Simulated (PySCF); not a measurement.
Job file and geometry (Å, from GFN2-xTB) of an NMR shielding run on C5H13BN2O, GIAO PBE0/pcSseg-1 NMR shielding, non-relativistic, gas phase in PySCF; density fitting, a coarse starting grid and PySCF grid level 2 are the driver's defaults:

```
$ OMP_NUM_THREADS=1 python probes_run.py task.json out

{"job": {"kind": "nmr", "xc": "PBE0", "basis": "pcSseg-1"}, "charge": 0, "multiplicity": 1}
C      0.055422    -2.024893    -2.556167
N     -0.416270    -2.744359    -3.302677
B     -0.200776    -0.233373     0.413385
O      1.005564     0.068006    -0.162279
C      2.220630    -0.122053     0.519255
C      2.574106     1.090563     1.374733
N     -1.361332     0.140006    -0.265133
C     -1.351030     0.924438    -1.480207
C     -2.694368    -0.218926     0.154310
H      0.481381    -1.350715    -1.859139
H     -0.272675    -0.829972     1.428336
H      2.168335    -1.017889     1.152883
H      2.992579    -0.276807    -0.244642
H      3.537362     0.939137     1.854606
H      2.621862     1.982919     0.755145
H      1.812796     1.238406     2.137229
H     -1.747535     0.346587    -2.322498
H     -0.330833     1.227006    -1.700162
H     -1.969244     1.819451    -1.357685
H     -3.196314    -0.801763    -0.625346
H     -2.647616    -0.814035     1.062129
H     -3.292454     0.677651     0.348689
```

Task: Write the output of this run.

Result: 
```
coarse grid: 17792 points
cycle   1  E = -407.2785537995  dE =  8.316e-01  |g| = 6.943e-01  |ddm| = 3.852e+00
cycle   2  E = -407.1147767606  dE =  1.638e-01  |g| = 1.149e+00  |ddm| = 1.403e+00
cycle   3  E = -407.3738830864  dE = -2.591e-01  |g| = 1.963e-01  |ddm| = 9.060e-01
cycle   4  E = -407.3809898620  dE = -7.107e-03  |g| = 8.176e-02  |ddm| = 1.499e-01
cycle   5  E = -407.3822556745  dE = -1.266e-03  |g| = 2.478e-02  |ddm| = 5.727e-02
cycle   6  E = -407.3823760682  dE = -1.204e-04  |g| = 5.870e-03  |ddm| = 1.882e-02
cycle   7  E = -407.3823825832  dE = -6.515e-06  |g| = 2.097e-03  |ddm| = 4.911e-03
final grid: 170280 points
cycle   8  E = -407.4424516599  dE = -4.064e-05  |g| = 1.251e-02  |ddm| = 2.903e-02
cycle   9  E = -407.4424118390  dE =  3.982e-05  |g| = 1.904e-02  |ddm| = 2.010e-02
cycle  10  E = -407.4424842474  dE = -7.241e-05  |g| = 2.318e-03  |ddm| = 1.267e-02
cycle  11  E = -407.4424853802  dE = -1.133e-06  |g| = 5.376e-04  |ddm| = 1.828e-03
cycle  12  E = -407.4424854286  dE = -4.840e-08  |g| = 2.654e-04  |ddm| = 4.060e-04
cycle  13  E = -407.4424854428  dE = -1.419e-08  |g| = 4.772e-05  |ddm| = 1.548e-04
cycle  14  E = -407.4424854433  dE = -5.268e-10  |g| = 8.631e-06  |ddm| = 4.155e-05
converged SCF energy = -407.4424854433

GIAO shielding tensors (ppm)
atom      isotropic    diamagn.    paramagn.     s11        s22        s33       span
  0 C       71.141     262.961    -191.820    -35.184    -32.651    281.256    316.440
  1 N      -36.790     337.380    -374.170   -226.079   -225.218    340.928    567.007
  2 B       73.850     203.013    -129.163     49.616     82.664     89.270     39.654
  3 O      203.727     401.446    -197.719     77.474    207.649    326.058    248.584
  4 C      119.824     241.697    -121.873     90.055    101.603    167.814     77.759
  5 C      164.933     248.193     -83.260    145.893    162.766    186.140     40.246
  6 N      166.545     329.135    -162.590     66.949    214.193    218.493    151.544
  7 C      149.326     249.155     -99.829    125.076    140.874    182.028     56.952
  8 C      144.854     244.897    -100.043    123.479    125.760    185.323     61.843
  9 H       28.737      32.285      -3.547     20.477     23.378     42.356     21.879
 10 H       27.515      35.530      -8.015     25.350     27.944     29.252      3.903
 11 H       27.624      30.330      -2.706     23.031     28.024     31.817      8.786
 12 H       27.601      29.090      -1.489     22.495     27.971     32.336      9.841
 13 H       30.697      26.891       3.806     26.787     27.377     37.928     11.141
 14 H       30.258      29.767       0.491     26.766     28.725     35.283      8.517
 15 H       30.533      30.873      -0.340     26.778     29.814     35.006      8.228
 16 H       29.191      31.594      -2.403     24.944     27.582     35.047     10.102
 17 H       27.929      33.238      -5.309     23.265     29.068     31.456      8.191
 18 H       29.363      30.842      -1.479     25.271     26.857     35.961     10.690
 19 H       28.919      29.567      -0.648     24.552     27.188     35.018     10.467
 20 H       28.502      30.663      -2.161     24.469     27.211     33.827      9.357
 21 H       29.028      29.211      -0.183     24.856     26.586     35.640     10.784
```

Size and cost of the density-fitted run: 218 basis functions, 48 s wall time on 1 thread of an Arm Neoverse V1, shared host; peak memory 1.1 GiB.
